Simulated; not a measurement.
`BN[CH2][GaH2]` + `[SiH3]BS` → `[SiH3]B[S][GaH2]` + `BNC` at 500 K and 1 bar (ligand exchange at a Ga–C bond).

Gas-phase electronic energies from the program, PBE0-D4/def2-TZVP geometries. CCSD(T)/CBS is the MP2 limit (def2-TZVPP, def2-QZVPP) plus CCSD(T) − MP2 in def2-TZVPP, frozen cores. For Ga outer-core shells are correlated without core-valence functions, which leaves a few kJ/mol of doubt a bond. Scalar relativity is left out up to krypton. Each species was taken in one conformer, which may not be the lowest. Close contacts that the SMILES don't draw, and that count in the energies: H···Ga 1.98 Å in `[SiH3]B[S][GaH2]`.

```tsv
species	CCSD(T)/CBS energy (Eh)	H − E (kJ/mol)	S (J/(mol·K))
`BN[CH2][GaH2]`	-2045.70010	252.8	402.2
`[SiH3]BS`	-714.65737	160.3	358.9
`[SiH3]B[S][GaH2]`	-2639.21912	189.7	429.4
`BNC`	-121.18426	231.8	309.7
```

H − E and S are ideal-gas, rigid-rotor, harmonic terms from PBE0-D4/def2-TZVP, for one conformer and one mirror image of each species. 1 Eh = 2625.50 kJ/mol, R = 8.31446 J/(mol·K).

Question: By hand: ΔE, ΔH, ΔS and ΔG.

Answer: ΔE = (-2639.21912) + (-121.18426) − (-2045.70010) − (-714.65737) = -0.04591 Eh = -120.5 kJ/mol. Δ(H − E) = 189.7 + 231.8 − 252.8 − 160.3 = 8.4, so ΔH = -112.1 kJ/mol. ΔS = 429.4 + 309.7 − 402.2 − 358.9 = -22.0 J/(mol·K). ΔG = -112.1 − 500 × (-22.0)/1000 = -101.1 kJ/mol.

Question: By hand: the equilibrium constant, and the temperature at which ΔG would vanish if ΔH and ΔS stayed fixed.

Answer: log₁₀ K = −ΔG/(RT ln 10) = 10.6. ΔG = 0 at ΔH/ΔS = 5095 K, far beyond where these terms or the molecules hold.

ΔH outweighs TΔS. A doubt of 5 kJ/mol in ΔE shifts log₁₀ K by 0.5 here. Other conformers and mirror images would add mixing entropy, several J/(mol·K) or more a flexible species. These are equilibria of isolated gas molecules and say nothing of rates. Largest T1 diagnostic: 0.016 (customary marks: 0.02 for closed shells, 0.045 for open ones).

Wall times of runs on species here (8 to 11 atoms): PBE0-D4/def2-TZVPP single point (4 runs), 0.85 to 4.2 s each; MP2/def2-QZVPP single point (4 runs), 4.6 to 25 s each; PBE0-D4/def2-TZVP relaxation (4 runs), 4.7 to 64 s each; CCSD(T)/def2-TZVPP single point (4 runs), 10 s to 2.4 min each; PBE0-D4/def2-TZVP vibrational analysis (4 runs), 28 s to 2.4 min each. They ran on 2 to 4 threads of Arm Neoverse V1 or Arm Neoverse V2. The hosts were shared, and the program was a development build.
